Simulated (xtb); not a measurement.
H$_{6}$BP, charge -1, doublet, at a GFN2-xTB geometry (a state made from the parent by changing its charge; the spin is typed, not shown lowest); GFN1-xTB (xtb).

xtb was given this input:
```
$ xtb mol.xyz --gfn 1 --chrg -1 --uhf 1 --json

# file mol.xyz
8

B      0.35909216     1.09257942     0.70970848
H      1.49703076     1.00453310     1.10338850
H      0.22457171     2.01491813    -0.05794338
H     -0.42616556     1.12852138     1.62641707
P     -0.08671258    -0.51571334    -0.30530131
H      0.26564299    -0.11885667    -1.73906866
H     -1.41769812    -0.31239072    -0.67780275
H     -0.63815387    -1.44392229     0.77598649
```

It wrote (shortened):

```
   ID    Z sym.   atoms
    1    5 B      1
    2    1 H      2-4, 6-8
    3   15 P      5

           -------------------------------------------------
          |                Calculation Setup                |
           -------------------------------------------------

           -------------------------------------------------
          |                 G F N 1 - x T B                 |
           -------------------------------------------------

          ...................................................
          :                      SETUP                      :
          :.................................................:
          :  # basis functions                  26          :
          :  # atomic orbitals                  25          :
          :  # shells                           17          :
          :  # electrons                        15          :
          :  # halogen bonds                     0          :
          :  max. iterations                   250          :
          :  Hamiltonian                  GFN1-xTB          :
          :  restarted?                      false          :
          :  GBSA solvation                  false          :
          :  PC potential                    false          :
          :  electronic temp.          300.0000000     K    :
          :  accuracy                    1.0000000          :
          :  -> integral cutoff          0.2500000E+02      :
          :  -> integral neglect         0.1000000E-07      :
          :  -> SCF convergence          0.1000000E-05 Eh   :
          :  -> wf. convergence          0.2000000E-04 e    :
          :  Broyden damping             0.4000000          :
          :  net charge                         -1          :
          :  unpaired electrons                  1          :
          ...................................................

 iter      E             dE          RMSdq      gap      omega  full diag
   1     -7.3009885 -0.730099E+01  0.742E+00    4.07       0.0  T
   2     -7.3427446 -0.417561E-01  0.430E+00    4.04       1.0  T
   3     -7.3133832  0.293614E-01  0.309E+00    4.05       1.0  T
   4     -7.3976844 -0.843012E-01  0.234E-01    4.16       1.0  T
   5     -7.3976228  0.616034E-04  0.138E-01    4.17       1.0  T
   6     -7.3978419 -0.219081E-03  0.909E-03    4.17       3.9  T
   7     -7.3978417  0.126633E-06  0.373E-03    4.17       9.5  T
   8     -7.3978419 -0.190494E-06  0.133E-03    4.17      26.7  T
   9     -7.3978419 -0.189313E-08  0.310E-05    4.17    1139.8  T
  10     -7.3978419 -0.269207E-11  0.202E-05    4.17    1748.3  T

   *** convergence criteria satisfied after 10 iterations ***

         :::::::::::::::::::::::::::::::::::::::::::::::::::::
         ::                     SUMMARY                     ::
         :::::::::::::::::::::::::::::::::::::::::::::::::::::
         :: total energy              -7.345054483468 Eh    ::
         :: gradient norm              0.033750390110 Eh/a0 ::
         :: HOMO-LUMO gap              4.169032503989 eV    ::
         ::.................................................::
         :: SCC energy                -7.397841938158 Eh    ::
         :: -> electrostatic           0.120157489538 Eh    ::
         :: repulsion energy           0.054652458193 Eh    ::
         :: dispersion energy         -0.001865003502 Eh    ::
         :: halogen bond corr.         0.000000000000 Eh    ::
         :: add. restraining           0.000000000000 Eh    ::
         :: total charge              -1.000000000000 e     ::
         :::::::::::::::::::::::::::::::::::::::::::::::::::::

           -------------------------------------------------
          |                Property Printout                |
           -------------------------------------------------

    * Orbital Energies and Occupations

         #    Occupation            Energy/Eh            Energy/eV
      -------------------------------------------------------------
         1        2.0000           -0.4881734             -13.2839
         2        2.0000           -0.3129098              -8.5147
         3        2.0000           -0.2893393              -7.8733
         4        2.0000           -0.2475490              -6.7362
         5        2.0000           -0.2005467              -5.4572
         6        2.0000           -0.1996434              -5.4326
         7        2.0000           -0.1755696              -4.7775
         8        1.0000           -0.0590894              -1.6079 (HOMO)
         9                          0.0941197               2.5611 (LUMO)
        10                          0.1310424               3.5658
        11                          0.1370955               3.7306
        12                          0.1527932               4.1577
        13                          0.1743233               4.7436
        14                          0.1779866               4.8433
        15                          0.2010422               5.4706
        16                          0.2139383               5.8216
        17                          0.2523429               6.8666
        18                          0.2542009               6.9172
        19                          0.4057476              11.0410
       ...                                ...                  ...
        25                          1.5002595              40.8241
      -------------------------------------------------------------
                  HL-Gap            0.1532091 Eh            4.1690 eV
             Fermi-level           -0.0499072 Eh           -1.3580 eV

  Mulliken/CM5 charges         n(s)   n(p)   n(d)
     1B    -0.14740 -0.47010   0.886  2.261  0.000
     2H    -0.16603 -0.06524   1.166  0.000  0.000
     3H    -0.15438 -0.05312   1.154  0.000  0.000
     4H    -0.15408 -0.05281   1.154  0.000  0.000
     5P    -0.00190 -0.19466   1.687  2.944  0.371
     6H    -0.14477 -0.08204   1.145  0.000  0.000
     7H    -0.08725 -0.00072   1.087  0.000  0.000
     8H    -0.14420 -0.08131   1.144  0.000  0.000

Wiberg/Mayer (AO) data.
largest (>0.10) Wiberg bond orders for each atom

 ---------------------------------------------------------------------------
     #   Z sym  total        # sym  WBO       # sym  WBO       # sym  WBO
 ---------------------------------------------------------------------------
     1   5 B    3.794 --     2 H    0.947     3 H    0.940     4 H    0.940
                             5 P    0.881
     2   1 H    0.985 --     1 B    0.947
     3   1 H    0.984 --     1 B    0.940
     4   1 H    0.984 --     1 B    0.940
     5  15 P    3.629 --     7 H    0.959     1 B    0.881     8 H    0.861
                             6 H    0.860
     6   1 H    0.956 --     5 P    0.860
     7   1 H    1.004 --     5 P    0.959
     8   1 H    0.956 --     5 P    0.861
 ---------------------------------------------------------------------------

Topologies differ in total number of bonds
Writing topology from bond orders to xtbtopo.mol

 dipole moment from electron density (au)
     X       Y       Z
  -0.4669  -0.9495  -0.6711  total (Debye):    3.185

           -------------------------------------------------
          | TOTAL ENERGY               -7.345054483468 Eh   |
          | GRADIENT NORM               0.033750390110 Eh/α |
          | HOMO-LUMO GAP               4.169032503989 eV   |
           -------------------------------------------------

normal termination of xtb
```
